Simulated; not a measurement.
All-electron atom: Sm4+ in [Xe] 4f4.

All-electron calculation, scalar-relativistic Kohn-Sham, r2SCAN, spin-polarised, spherical densities, finite nucleus; open shells are filled with parallel spins first (spin-orbit coupling, left out, can overturn this in heavy ions); meta-GGA in the generalised Kohn-Sham scheme; Fermi nuclear charge, rms radius 5.0819 fm. Program: a radial shooting solver on a logarithmic mesh with Libxc functionals.

Energy parts (hartree):
| part | energy |
|---|---|
| total | -10424.7962 |
| kinetic | 11143.3121 |
| electron-nucleus | -25267.8170 |
| Hartree | 3933.8354 |
| exchange-correlation | -234.1266 |

Orbitals (lengths in bohr, moments of r in powers of bohr; <r^-3> diverges for s and p1/2; r(max) is where P^2 peaks):
orbital	occ.	eigenvalue (hartree)	r(max)	<r^-3>	<r^4>
1s up	1	-1719.739	0.01449	-	1.319e-06
1s down	1	-1719.739	0.01449	-	1.319e-06
2s up	1	-283.4093	0.08211	-	0.0002123
2s down	1	-283.4098	0.08211	-	0.0002123
2p up	3	-252.8932	0.06636	10160	0.0001576
2p down	3	-252.8933	0.06636	10160	0.0001576
3s up	1	-63.98094	0.2334	-	0.008300
3s down	1	-63.91126	0.2333	-	0.008275
3p up	3	-54.39050	0.2289	2108	0.008706
3p down	3	-54.32066	0.2288	2112	0.008673
3d up	5	-41.39943	0.1881	284.8	0.007063
3d down	5	-41.34474	0.1879	285.4	0.007024
4s up	1	-14.47133	0.5389	-	0.2048
4s down	1	-14.29669	0.5386	-	0.2048
4p up	3	-11.28908	0.5619	465.5	0.2663
4p down	3	-11.11321	0.5615	465.1	0.2668
4d up	5	-6.80350	0.5851	53.04	0.4182
4d down	5	-6.62626	0.5848	52.92	0.4235
4f up	4	-1.95909	0.5944	7.447	1.719
4f down	0	-1.79451	0.5962	7.260	2.006
5s up	1	-3.28230	1.226	-	5.799
5s down	1	-3.20016	1.238	-	6.163
5p up	3	-2.43856	1.364	76.00	9.576
5p down	3	-2.37854	1.380	71.82	10.19
5d up	0	-1.34261	1.700	6.187	28.89
5d down	0	-1.30599	1.729	5.901	30.24
6s up	0	-1.08441	2.761	-	130.8
6s down	0	-1.04952	2.778	-	138.9

The highest occupied level is 4f up at -53.310 eV. For comparison, the ionisation energy in NIST's Atomic Spectra Database is 62.7 eV (semi-empirical). In exact Kohn-Sham theory the highest level is minus the ionisation energy, but local and semilocal functionals leave it too shallow, through self-interaction and a potential that decays too fast; potentials with the right tail come closer. Spin moment in Bohr magnetons: 4. The electron density at the nucleus is 5.566e+05 e/bohr^3 (large components only). The density falls to 0.001 e/bohr^3 at r = 3.14 bohr. The spin density at the nucleus is 3.59 e/bohr^3 (1s 0.01, 2s -0.24, 3s -10.48, 4s 0.89, 5s 13.41).

Run time: the run behind this took 0.21 s of wall time on one thread (processor not recorded).
